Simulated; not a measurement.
Reactions of C$_{3}$H$_{5}$FSi (`FC1([SiH3])C=C1`).

Program: an electronic-structure code. Geometries: PBE0-D4/def2-TZVP. ΔE: electronic, gas phase. CCSD(T)/CBS is the MP2 limit (def2-TZVPP, def2-QZVPP) plus CCSD(T) − MP2 in def2-TZVPP, frozen cores. This one scheme is used for every species. For Ge outer-core shells are correlated without core-valence functions, which leaves a few kJ/mol of doubt a bond. Scalar relativity is left out up to krypton. One conformer a species, not always the lowest.

```csv
reaction,CCSD/CBS(def2) (eV)
`FC1([SiH3])C=C1` + `O[SiH](S)Cl` → `[SiH3]O[SiH](S)Cl` + `FC1C=C1`,-1.21
`FC1([SiH3])C=C1` + H₂O → `OC1(F)C=C1` + SiH₄,0.45
`FC1([SiH3])C=C1` + `[OH][Al]([F])[F]` → `[F][Al]([F])[O][SiH3]` + `FC1C=C1`,-1.27
`FC1([SiH3])C=C1` + `O[Si](O)(F)O[SiH3]` → `O[Si](F)(O[SiH3])O[SiH3]` + `FC1C=C1`,-1.23
`FC1([SiH3])C=C1` + `CC(=N)O` → `C/C(O)=N\[SiH3]` + `FC1C=C1`,-0.58
`FC1([SiH3])C=C1` + `CC(N)O` → `CC(O)N[SiH3]` + `FC1C=C1`,-0.59
`FC1([SiH3])C=C1` + `O[B](F)[GeH3]` → `O[B](F)[GeH2][SiH3]` + `FC1C=C1`,-0.36
```

(1) Give the CCSD(T)/CBS values in the same order. (Estimate.)

Largest T1 diagnostic: 0.013, for `C/C(O)=N\[SiH3]`.

Results:

(1) The program gave: -1.17, 0.47, -1.21, -1.18, -0.56, -0.57, -0.35 eV.

Wall times of runs on species here: PBE0-D4/def2-TZVP vibrational analysis (11 runs), 0.8 s to 3.5 min each. They ran on 2 to 4 threads of various AMD EPYC and Arm Neoverse processors (where recorded). Some shared hosts; development build.
